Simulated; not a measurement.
Reactions of GeH4O2Si, SMILES `[OH][Ge][O][SiH3]`.

Calculated with an electronic-structure code (gas phase, PBE0-D4/def2-TZVP geometries, no zero-point term in ΔE). CBS: MP2 limit from def2 TZ/QZ plus the TZ coupled-cluster correction, frozen cores. This one scheme is used for every species. DFT in def2-TZVPP. B3LYP here is the variant with VWN-RPA as its local correlation; programs differ in this. For Ge, Se outer-core shells are correlated without core-valence functions, which leaves a few kJ/mol of doubt a bond. Scalar relativity is left out up to krypton. Each species was taken in one conformer, which may not be the lowest.

```tsv
reaction	B3LYP-D4 (kcal/mol)	r2SCAN-D4 (kcal/mol)	CCSD(T)/CBS(def2) (kcal/mol)
`[OH][Ge][O][SiH3]` + `[CH3][Al]([OH])[OH]` → `[CH3][Al]([OH])[O][SiH3]` + `[OH][Ge][OH]`	-1.3	-1.1	-0.9
`[OH][Ge][O][SiH3]` + `S[Si](Cl)(Cl)Cl` → `[OH][Ge][SH]` + `[SiH3]O[Si](Cl)(Cl)Cl`	-15.2	-14.7	-14.3
`[OH][Ge][O][SiH3]` + `[NH2][AlH][OH]` → `[OH][AlH][NH][SiH3]` + `[OH][Ge][OH]`	13.2	12.9	13.0
`[OH][Ge][O][SiH3]` + `C[SiH3]` → `[CH3][Ge][OH]` + `[SiH3]O[SiH3]`	6.7	7.7	5.7
`[OH][Ge][O][SiH3]` + H₂O → `[OH][Ge][OH]` + `O[SiH3]`	5.4	4.9	6.1
`[OH][Ge][O][SiH3]` + `C[N](C)[Ge][F]` → `C[N](C)[Ge][OH]` + `[F][Ge][O][SiH3]`	3.5	4.2	3.6
`[OH][Ge][O][SiH3]` + `CC(N)O` → `[NH2][Ge][OH]` + `CC(O)O[SiH3]`	12.2	11.7	12.6
`[OH][Ge][O][SiH3]` + `[OH][Al-]1([F])[O]C(C(F)(F)F)=CC(C(F)(F)F)=[O+]1` → `[F][Ge][O][SiH3]` + `[OH][Al-]1([OH])[O]C(C(F)(F)F)=CC(C(F)(F)F)=[O+]1`	5.6	6.3	6.9
`[OH][Ge][O][SiH3]` + `N[SiH3]` → `[SiH3]N[SiH3]` + `[OH][Ge][OH]`	12.7	12.7	12.4
`[OH][Ge][O][SiH3]` + `CC=[Se]` → `[SiH3]CC=[Se]` + `[OH][Ge][OH]`	24.9	24.1	25.0
```

Largest T1 diagnostic: 0.016, for `[SiH3]CC=[Se]`.

Wall times of runs on species here (3 to 19 atoms): PBE0-D4/def2-TZVPP single point (26 runs), 0.2 to 6.5 s each on 2 to 11 threads, plus one NVIDIA H100 GPU for 3 of the runs; PBE0-D4/def2-TZVP vibrational analysis (21 runs), 0.8 s to 5 min each on 2 to 4 threads. They ran on various AMD EPYC, Arm Neoverse and Intel Xeon processors (where recorded). Some hosts and some GPUs were shared, and the program was a development build.
